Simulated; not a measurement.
All-electron atom: Nb II in [Kr] 4d4. Calculated with a radial shooting solver on a logarithmic mesh with Libxc functionals: scalar-relativistic Kohn-Sham, BLYP, spin-polarised, spherical densities, point nucleus; open shells are filled with parallel spins first (spin-orbit coupling, left out, can overturn this in heavy ions).

X-ray form factor f0, the Fourier transform of the density (f0(0) = 40):

| sin(theta)/lambda (1/angstrom) | f0 (electrons) |
|---|---|
| 0.05 | 39.298 |
| 0.1 | 37.452 |
| 0.15 | 35.003 |
| 0.2 | 32.414 |
| 0.25 | 29.950 |
| 0.3 | 27.725 |
| 0.4 | 24.078 |
| 0.5 | 21.328 |
| 0.6 | 19.141 |
| 0.8 | 15.519 |
| 1 | 12.426 |
| 1.25 | 9.449 |
| 1.5 | 7.530 |
| 2 | 5.677 |

Timing: the run behind this took 0.23 s of wall time on one thread (processor not recorded).
